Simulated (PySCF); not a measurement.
**Broadened absorption spectrum of C6H4O**

Species: C₆H₄O.
SMILES: `C#CC#CC(C)=O`

Level of theory: TDDFT CAM-B3LYP/def2-SVPD, vertical, gas phase, core orbitals frozen in the response (PySCF 2.14.0, density-fitted response routines). Geometry: GFN2-xTB; no solvent, vibrations or thermal averaging.

Broadening: Gaussians 0.4 eV wide at half height, area fixed by f = 4.319×10⁻⁹ ∫ε dν̃. The cross-section is σ = 3.8235×10⁻²¹ ε cm², given in Mb (10⁻¹⁸ cm²). The width is an assumption, not a result. The curve ends short of the highest state used, and states not computed would add to its high-energy end.

(λ (nm), σ (Mb)): (182.2, 213.89), (187.0, 105.42), (191.8, 22.93), (196.6, 2.94), (201.4, 0.27), (206.2, 0.02), (211.0, 0.00), (215.7, 0.00), (220.5, 0.00), (225.3, 0.00), (230.1, 0.00), (234.9, 0.00), (239.7, 0.03), (244.5, 0.20), (249.2, 0.88), (254.0, 2.81), (258.8, 6.47), (263.6, 11.07), (268.4, 14.48), (273.2, 14.87), (278.0, 12.28), (282.8, 8.34), (287.5, 4.82), (292.3, 2.35), (297.1, 1.00), (301.9, 0.38), (306.7, 0.13), (311.5, 0.05), (316.3, 0.03), (321.1, 0.02), (325.8, 0.02), (330.6, 0.02), (335.4, 0.02), (340.2, 0.01), (345.0, 0.01), (349.8, 0.01), (354.6, 0.00), (359.3, 0.00), (364.1, 0.00), (368.9, 0.00), (373.7, 0.00), (378.5, 0.00), (383.3, 0.00), (388.1, 0.00)

(1) Where are the band maxima, and which computed states make them?

(2) Coming from long wavelengths, where does ε first pass 100 L mol⁻¹ cm⁻¹?

(3) On this curve, what absorbance would a 10⁻⁵ mol/L sample give at 280 nm over a 1 cm path?

Answers

(1) 271 nm (4.57 eV), ε about 4000, made up of S3 (100%) (ε in L mol⁻¹ cm⁻¹; maxima over ε = 5, shares over 10%). At its high-energy end, 6.80 eV, the curve is still rising (ε about 56000, from S7). The states used: S1 3.79 eV (f 0.0001); S2 4.08 eV (f 0.0000); S3 4.57 eV (f 0.059); S4 5.06 eV (f 0.0000); S5 6.52 eV (f 0.0000); S6 6.61 eV (f 0.027); S7 6.84 eV (f 0.836); S8 7.40 eV (f 0.461).

(2) At about 302 nm (4.11 eV), 0.31 eV above S1.

(3) 280 nm is 4.428 eV, where ε is about 2800 L mol⁻¹ cm⁻¹, so A = ε c l ≈ 0.028 (Beer–Lambert, with the gas-phase spectrum and the assumed width).

Run time: the TDDFT CAM-B3LYP/def2-SVPD run behind this (11 atoms in its input) needed 22 s of wall time on one thread of Arm Neoverse V2, with a peak memory of 0.75 GiB. The host was shared with other jobs, which can slow a run.
